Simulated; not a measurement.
```yaml
crystal:
  periodic: [false, false, false]
  atoms:
    - {symbol: C, position_ang: [1.294744, -2.421876, -1.000693]}
    - {symbol: O, position_ang: [1.452036, -1.175091, -0.413967]}
    - {symbol: Mo, position_ang: [0.221629, 0.158046, 0.061161]}
    - {symbol: O, position_ang: [-0.859862, -0.464208, -1.438992]}
    - {symbol: O, position_ang: [-0.632913, -1.274405, 1.065944]}
    - {symbol: O, position_ang: [-1.253740, 1.213085, 0.602281]}
    - {symbol: C, position_ang: [-2.622751, 1.029942, 0.539484]}
    - {symbol: O, position_ang: [1.339918, 0.550961, 1.490508]}
    - {symbol: C, position_ang: [2.043132, -0.243266, 2.388283]}
    - {symbol: O, position_ang: [0.723312, 1.526680, -1.076390]}
    - {symbol: C, position_ang: [0.026598, 2.380399, -1.924130]}
    - {symbol: H, position_ang: [0.691832, -3.065404, -0.347637]}
    - {symbol: H, position_ang: [2.276625, -2.881382, -1.145080]}
    - {symbol: H, position_ang: [0.795883, -2.325561, -1.972870]}
    - {symbol: H, position_ang: [-1.272239, -1.321325, -1.313263]}
    - {symbol: H, position_ang: [-1.487133, -1.094035, 1.463594]}
    - {symbol: H, position_ang: [-2.899131, 0.580900, -0.424163]}
    - {symbol: H, position_ang: [-3.130142, 1.993483, 0.646601]}
    - {symbol: H, position_ang: [-2.982303, 0.378107, 1.350457]}
    - {symbol: H, position_ang: [2.751330, -0.876139, 1.840386]}
    - {symbol: H, position_ang: [1.344764, -0.892178, 2.929974]}
    - {symbol: H, position_ang: [2.585385, 0.389960, 3.094763]}
    - {symbol: H, position_ang: [-0.481513, 1.792128, -2.695802]}
    - {symbol: H, position_ang: [-0.723325, 2.937209, -1.349682]}
    - {symbol: H, position_ang: [0.724765, 3.079668, -2.390465]}
basis:
  gaussian: {orbitals: def2-mTZVPP}
total_charge: 3
magnetization: {spin_polarized: true, initial_magnetization: 1}
hamiltonian: {xc: {name: r2SCAN0}, dispersion: d3bj}
scf: {lower_state_search: light}
output: {forces: true}
```

```sh
$ dft run in.yaml --threads 11 --pin off --events-out ev --progress --plain --max-ram 174080MiB --backend cuda --devices 0, --max-vram 75GiB
```

Output, abridged:

```
Warning: the engine holds no damping parameters fitted to this dispersion correction and functional, so the run takes those fitted to r2scan0 beside the three-body term, which d3bj leaves out (hamiltonian.dispersion, under Limitations)
Functional definition: r2SCAN0
  name "r2SCAN0"
  cite "Bursch, Neugebauer, Ehlert & Grimme, J. Chem. Phys. 156, 134105 (2022) doi:10.1063/5.0086040"
  cite "Furness, Kaplan, Ning, Perdew & Sun, J. Phys. Chem. Lett. 11, 8208 (2020) doi:10.1021/acs.jpclett.0c02405"
  cite "Furness, Kaplan, Ning, Perdew & Sun, J. Phys. Chem. Lett. 11, 9248 (2020) doi:10.1021/acs.jpclett.0c03077"
  parent r2scan
  parameter a = 0.25
  parameter k0 = 0.174
  parameter k1 = 0.065
  parameter a1 = 4.9479
  exchange = (1 - a)*r2scan_x(k0 = k0, k1 = k1, a1 = a1) + a*exact_x
  correlation = r2scan_c
2832 factors; their error is unknown
mean field evaluation 1: about -18417.6170 eV, gradient 1.1e2 eV
mean field evaluation 2: about -18088.8979 eV, gradient 2.7e2 eV
mean field evaluation 4: about -18443.9495 eV, gradient 7.2e1 eV
mean field evaluation 8: about -18468.4321 eV, gradient 1.3e1 eV
mean field evaluation 16: about -18469.8849 eV, gradient 3.9e-1 eV
mean field evaluation 32: about -18470.1244 eV, gradient 7.8e-4 eV
mean field evaluation 128: about -18470.1243 eV, gradient 9.9e-3 eV
mean field -18470.30393253 eV, -678.7711498987 hartree, gradient 3.8e-6 eV, S^2 2.010948; 10 other end points of the search recorded, 0 dependent functions left out
the calculation of the forces begins
reference -18470.30394705 eV, -678.7711504326 hartree; 49, 48 occupied and 274, 275 virtual orbitals, 2832 factors
Total energy: -18470.54923658 eV, -678.7801646563 hartree
Atom 0 at     1.294744    -2.421876    -1.000693 Å, force     1.936896     0.452898    -0.623823 eV/Å
Atom 1 at     1.452036    -1.175091    -0.413967 Å, force     0.923768    -2.562270    -0.703259 eV/Å
Atom 2 at     0.221629     0.158046     0.061161 Å, force    -2.054417    -1.146003    -2.697604 eV/Å
Atom 3 at    -0.859862    -0.464208    -1.438992 Å, force     1.015786     0.441309     1.265748 eV/Å
Atom 4 at    -0.632913    -1.274405     1.065944 Å, force     0.574775     1.083462    -0.361429 eV/Å
Atom 5 at    -1.253740     1.213085     0.602281 Å, force    -2.214175     0.432381     1.135165 eV/Å
Atom 6 at    -2.622751     1.029942     0.539484 Å, force     0.128302     0.955259    -1.621928 eV/Å
Atom 7 at     1.339918     0.550961     1.490508 Å, force     1.384762    -0.876327     2.570699 eV/Å
Atom 8 at     2.043132    -0.243266     2.388283 Å, force     1.492195     0.965651    -0.531433 eV/Å
Atom 9 at     0.723312     1.526680    -1.076390 Å, force    -1.176862     1.275451    -0.155774 eV/Å
Atom 10 at     0.026598     2.380399    -1.924130 Å, force     0.886107    -0.396223    -1.568914 eV/Å
Atom 11 at     0.691832    -3.065404    -0.347637 Å, force    -0.534711    -0.136501     0.368110 eV/Å
Atom 12 at     2.276625    -2.881382    -1.145080 Å, force    -0.058146     0.031542     0.229442 eV/Å
Atom 13 at     0.795883    -2.325561    -1.972870 Å, force    -0.555392     0.111502    -0.046256 eV/Å
Atom 14 at    -1.272239    -1.321325    -1.313263 Å, force    -0.474537    -0.326949    -0.405328 eV/Å
Atom 15 at    -1.487133    -1.094035     1.463594 Å, force    -0.487087    -0.518064     0.458679 eV/Å
Atom 16 at    -2.899131     0.580900    -0.424163 Å, force     0.154192    -0.327667     0.102224 eV/Å
Atom 17 at    -3.130142     1.993483     0.646601 Å, force    -0.019096     0.150215     0.588475 eV/Å
Atom 18 at    -2.982303     0.378107     1.350457 Å, force    -0.027919     0.020729     0.579887 eV/Å
Atom 19 at     2.751330    -0.876139     1.840386 Å, force    -0.205568    -0.226711    -0.130732 eV/Å
Atom 20 at     1.344764    -0.892178     2.929974 Å, force    -0.326354    -0.113867     0.429506 eV/Å
Atom 21 at     2.585385     0.389960     3.094763 Å, force    -0.343832     0.177261     0.358403 eV/Å
Atom 22 at    -0.481513     1.792128    -2.695802 Å, force    -0.131404    -0.111375     0.135768 eV/Å
Atom 23 at    -0.723325     2.937209    -1.349682 Å, force     0.019849     0.334044     0.349850 eV/Å
Atom 24 at     0.724765     3.079668    -2.390465 Å, force     0.092870     0.310252     0.274525 eV/Å
Dipole moment:    -0.446121    -0.237575     0.254379 e Å
```

Q: Something in this input is off. What?

A: The charge is far from anything that the molecule holds. Self-consistency was reached. The result belongs to that input, not to the molecule as meant.
